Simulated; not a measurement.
Cn X, configuration [Rn] 5f13 6d4 (not the ground configuration).

Calculated with a radial shooting solver on a logarithmic mesh with Libxc functionals: scalar-relativistic Kohn-Sham, PBE, spin-polarised, spherical densities, finite nucleus; open shells are filled with parallel spins first (spin-orbit coupling, left out, can overturn this in heavy ions); Fermi nuclear charge, rms radius 6.07 fm (estimated from 0.836 A^(1/3) + 0.57 fm).

Energy parts (hartree):
part                        energy
total                  -46885.9002
kinetic                 62048.5989
electron-nucleus      -124419.3609
Hartree                 16162.0392
exchange-correlation     -677.1774

Orbitals (lengths in bohr, moments of r in powers of bohr; r(90%) holds 90 % of the orbital's charge):
orbital  occ.  eigenvalue (hartree)      <r^4>  r(90%)
1s down     1             -7066.607  6.223e-08  0.0187
1s up       1             -7066.607  6.223e-08  0.0187
2s up       1             -1442.602  7.572e-06  0.0653
2s down     1             -1442.593  7.572e-06  0.0653
2p up       3             -1085.344  9.213e-06  0.0684
2p down     3             -1085.335  9.213e-06  0.0684
3s up       1             -390.2986  0.0002699   0.159
3s down     1             -390.2847  0.0002699   0.159
3p up       3             -294.9892  0.0004015   0.176
3p down     3             -294.9739  0.0004014   0.176
3d up       5             -237.0613  0.0003245   0.167
3d down     5             -237.0453  0.0003245   0.167
4s up       1             -115.0331   0.005035   0.328
4s down     1             -115.0186   0.005035   0.328
4p up       3             -84.18831   0.008201   0.371
4p down     3             -84.17636   0.008198   0.371
4d up       5             -62.14781   0.009987   0.391
4d down     5             -62.13371   0.009982   0.391
4f up       7             -41.69160   0.009074   0.384
4f down     7             -41.67406   0.009067   0.384
5s up       1             -33.54711    0.07259   0.636
5s down     1             -33.50290    0.07255   0.636
5p up       3             -23.26843     0.1323   0.740
5p down     3             -23.22065     0.1322   0.740
5d up       5             -15.22236     0.2243   0.847
5d down     5             -15.17292     0.2232   0.846
6s up       1             -10.02385      1.164    1.27
6s down     1              -9.93514      1.142    1.27
5f up       7              -7.83536     0.5004    1.04
5f down     6              -7.77524     0.4893    1.03
6p up       3              -7.11508      2.530    1.55
6p down     3              -6.98479      2.496    1.54
6d up       4              -4.78713      6.010    1.93
6d down     0              -4.63692      6.116    1.94

The highest occupied level is 6d up at -130.26 eV. Spin moment in Bohr magnetons: 5. The density falls to 0.001 e/bohr^3 at r = 2.72 bohr. The spin density at the nucleus is -291.3 e/bohr^3 (1s -2.1, 2s -27.4, 3s -14.4, 4s 37.2, 5s -51.6, 6s -233.0).

Time and hardware: the calculation behind this took 0.34 s on one thread (processor not recorded).
